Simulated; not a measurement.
Question: Hs IV, 105 electrons, occupied as [Rn] 5f14 6d4 7s1. Method: scalar-relativistic Kohn-Sham, BLYP, spin-polarised, spherical densities, point nucleus; open shells are filled with parallel spins first (spin-orbit coupling, left out, can overturn this in heavy ions); computed with a radial shooting solver on a logarithmic mesh with Libxc functionals. Some entries of the table are withheld. Estimate them.

| orbital | occ. | eigenvalue (eV) | <r^2> (bohr^2) |
|---|---|---|---|
| 1s up | 1 | -175206.7 | 0.0001580 |
| 1s down | 1 | -175206.6 | 0.0001580 |
| 2s up | 1 | -35064.80 | 0.002312 |
| 2s down | 1 | -35064.66 | 0.002312 |
| 2p up | 3 | -26857.15 | 0.002341 |
| 2p down | 3 | -26857.02 | 0.002341 |
| 3s up | 1 | -9314.110 | 0.01500 |
| 3s down | 1 | -9314.054 | 0.01500 |
| 3p up | 3 | -7116.204 | 0.01764 |
| 3p down | 3 | -7116.147 | 0.01764 |
| 3d up | 5 | -5709.939 | 0.01498 |
| 3d down | 5 | -5709.842 | 0.01498 |
| 4s up | 1 | -2621.893 | 0.06729 |
| 4s down | 1 | -2621.772 | 0.06729 |
| 4p up | 3 | -1911.380 | 0.08399 |
| 4p down | 3 | -1911.269 | 0.08399 |
| 4d up | 5 | -1375.759 | 0.09058 |
| 4d down | 5 | -1375.628 | 0.09057 |
| 4f up | 7 | -863.1200 | 0.08290 |
| 4f down | 7 | -862.9952 | 0.08289 |
| 5s up | 1 | -674.0654 | 0.2639 |
| 5s down | 1 | -673.7841 | 0.2639 |
| 5p up | 3 | -440.8960 | 0.3520 |
| 5p down | 3 | -440.6431 | 0.3520 |
| 5d up | 5 | -249.7197 | 0.4599 |
| 5d down | 5 | -249.4580 | 0.4593 |
| 6s up | 1 | -137.5778 | 1.163 |
| 6s down | 1 | -136.4607 | 1.150 |
| 6p up | 3 | -79.0218 | 1.845 |
| 6p down | 3 | -76.9538 | 1.817 |
| 5f up | 7 | -74.5825 | (1) |
| 5f down | 7 | -74.0155 | (2) |
| 6d up | 4 | -34.9612 | 3.698 |
| 7s up | 1 | -34.4976 | 6.115 |
| 6d down | 0 | -32.2121 | 3.778 |
| 7s down | 0 | -32.1259 | 6.407 |
| 7p up | 0 | -22.4612 | 10.32 |

Answer: 
(1) 5f up <r^2> (bohr^2): 0.7557
(2) 5f down <r^2> (bohr^2): 0.7443

Run time: the run behind this took 0.62 s of wall time on one thread (processor not recorded).
